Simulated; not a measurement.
Po I, configuration [Hg] 6p4.

Calculated with a radial shooting solver on a logarithmic mesh with Libxc functionals: Dirac Kohn-Sham, exchange-only PBE, spin-unpolarised, spherical densities, finite nucleus; open shells fill j = l - 1/2 first; Fermi nuclear charge, rms radius 5.5628 fm.

Energy parts (eV):
total: -605053.18
kinetic: 710109.14
electron-nucleus: -1536198.28
Hartree: 231970.02
exchange: -10934.05

Orbitals (lengths in bohr, moments of r in powers of bohr):
1s1/2: occ. 2; eigenvalue (eV) -93034.82; <r^4> 3.139e-07; small-component weight 1.03e-01
2s1/2: occ. 2; eigenvalue (eV) -16775.75; <r^4> 0.00004450; small-component weight 2.39e-02
2p1/2: occ. 2; eigenvalue (eV) -16133.82; <r^4> 0.00002605; small-component weight 2.40e-02
2p3/2: occ. 4; eigenvalue (eV) -13677.61; <r^4> 0.00004325; small-component weight 2.10e-02
3s1/2: occ. 2; eigenvalue (eV) -4069.409; <r^4> 0.001600; small-component weight 8.09e-03
3p1/2: occ. 2; eigenvalue (eV) -3777.047; <r^4> 0.001379; small-component weight 8.04e-03
3p3/2: occ. 4; eigenvalue (eV) -3225.230; <r^4> 0.002000; small-component weight 7.15e-03
3d3/2: occ. 4; eigenvalue (eV) -2744.600; <r^4> 0.001301; small-component weight 7.04e-03
3d5/2: occ. 6; eigenvalue (eV) -2628.047; <r^4> 0.001452; small-component weight 6.81e-03
4s1/2: occ. 2; eigenvalue (eV) -944.6636; <r^4> 0.03447; small-component weight 2.82e-03
4p1/2: occ. 2; eigenvalue (eV) -816.6015; <r^4> 0.03605; small-component weight 2.72e-03
4p3/2: occ. 4; eigenvalue (eV) -679.6878; <r^4> 0.05127; small-component weight 2.38e-03
4d3/2: occ. 4; eigenvalue (eV) -470.9909; <r^4> 0.05791; small-component weight 2.17e-03
4d5/2: occ. 6; eigenvalue (eV) -445.4410; <r^4> 0.06419; small-component weight 2.09e-03
4f5/2: occ. 6; eigenvalue (eV) -173.9971; <r^4> 0.08926; small-component weight 1.73e-03
4f7/2: occ. 8; eigenvalue (eV) -168.0199; <r^4> 0.09431; small-component weight 1.70e-03
5s1/2: occ. 2; eigenvalue (eV) -169.4399; <r^4> 0.7729; small-component weight 7.89e-04
5p1/2: occ. 2; eigenvalue (eV) -124.3021; <r^4> 1.016; small-component weight 7.01e-04
5p3/2: occ. 4; eigenvalue (eV) -97.1568; <r^4> 1.509; small-component weight 5.91e-04
5d3/2: occ. 4; eigenvalue (eV) -33.5273; <r^4> 3.917; small-component weight 4.01e-04
5d5/2: occ. 6; eigenvalue (eV) -30.0969; <r^4> 4.548; small-component weight 3.76e-04
6s1/2: occ. 2; eigenvalue (eV) -15.5439; <r^4> 36.63; small-component weight 1.31e-04
6p1/2: occ. 2; eigenvalue (eV) -6.2974; <r^4> 106.3; small-component weight 8.12e-05
6p3/2: occ. 2; eigenvalue (eV) -3.9997; <r^4> 223.5; small-component weight 5.69e-05

The highest occupied level is 6p3/2 at -4.000 eV. The electron density at the nucleus is 3.216e+06 e/bohr^3. The density falls to 0.001 e/bohr^3 at r = 4.77 bohr.

Time and hardware: the run behind this took 0.16 s of wall time on one thread (processor not recorded).
